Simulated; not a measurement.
Reactions of Ge₃H₁₀Si (`[GeH3][SiH2][GeH2][GeH3]`).

Computed with an electronic-structure code on PBE0-D4/def2-TZVP structures; ΔE is electronic, products minus reactants. CCSD(T)/CBS is the MP2 limit (def2-TZVPP, def2-QZVPP) plus CCSD(T) − MP2 in def2-TZVPP, frozen cores. This one scheme is used for every species. Functionals use def2-TZVPP. For Ga, Ge outer-core shells are correlated without core-valence functions, which leaves a few kJ/mol of doubt a bond. Scalar relativity is left out up to krypton. Each species was taken in one conformer, which may not be the lowest.

```
                                                                                                   reaction  ωB97M-V (kcal/mol)  CCSD(T)/CBS(def2) (kcal/mol)
`[GeH3][SiH2][GeH2][GeH3]` + `N[SiH2][SiH2][SiH3]` → `[SiH3][SiH2][SiH2][GeH2][SiH2][GeH3]` + `[NH2][GeH3]`                11.5                          10.6
                          `[GeH3][SiH2][GeH2][GeH3]` + `[SiH3]Cl` → `[GeH3][SiH2][GeH3]` + `Cl[SiH2][GeH3]`                 5.6                           5.9
                     2 `[GeH3][SiH2][GeH2][GeH3]` → `[GeH3][SiH2][GeH2][SiH2][GeH2][GeH3]` + `[GeH3][GeH3]`                -1.3                          -1.1
               `[GeH3][SiH2][GeH2][GeH3]` + `[NH2][GeH2][F]` → `[F][GeH2][NH][GeH3]` + `[GeH3][SiH2][GeH3]`                 7.7                           7.5
                      `[GeH3][SiH2][GeH2][GeH3]` + `S[SiH2]Cl` → `S[SiH2][SiH2][GeH3]` + `[Cl][GeH2][GeH3]`                12.0                          12.3
                                 `[GeH3][SiH2][GeH2][GeH3]` + CH₃NH₂ → `C[NH][GeH3]` + `[GeH3][SiH2][GeH3]`                 9.7                          10.0
                     `[GeH3][SiH2][GeH2][GeH3]` + `FC1CC1` → `F[C@H]1C[C@@H]1[GeH3]` + `[GeH3][SiH2][GeH3]`                12.2                          11.8
               `[GeH3][SiH2][GeH2][GeH3]` + `C[SiH2][GaH2]` → `C[SiH]([GaH2])[GeH2][GeH3]` + `[SiH3][GeH3]`                -0.7                          -1.2
      `[GeH3][SiH2][GeH2][GeH3]` + `F[CH2][GeH2][GeH3]` → `[GeH3][GeH2][SiH2][GeH2][GeH3]` + `F[CH2][GeH3]`                -1.6                          -2.0
                      `[GeH3][SiH2][GeH2][GeH3]` + `[SiH3][GeH3]` → `[SiH3][GeH2][SiH2][GeH2][GeH3]` + GeH₄                -2.0                          -2.1
```

Largest T1 diagnostic: 0.013, for `[SiH3][SiH2][SiH2][GeH2][SiH2][GeH3]`.

Wall times of runs on species here (5 to 20 atoms): PBE0-D4/def2-TZVPP single point (26 runs), 0.7 to 7 s each on 2 to 6 threads, plus one NVIDIA H100 GPU for 6 of the runs; MP2/def2-QZVPP single point (22 runs), 4.5 to 35 s each on 2 to 6 threads, plus one NVIDIA H100 GPU for 8 of the runs; PBE0-D4/def2-TZVP relaxation (26 runs), 2.5 s to 2.5 min each on 2 to 6 threads, plus one NVIDIA H100 GPU for 8 of the runs; PBE0-D4/def2-TZVP vibrational analysis (18 runs), 13 s to 5.2 min each on 2 to 4 threads, plus one NVIDIA H100 GPU for 3 of the runs. They ran on various AMD EPYC, Arm Neoverse and Intel Xeon processors (where recorded). Some hosts and some GPUs were shared with other jobs. The program was a development build.
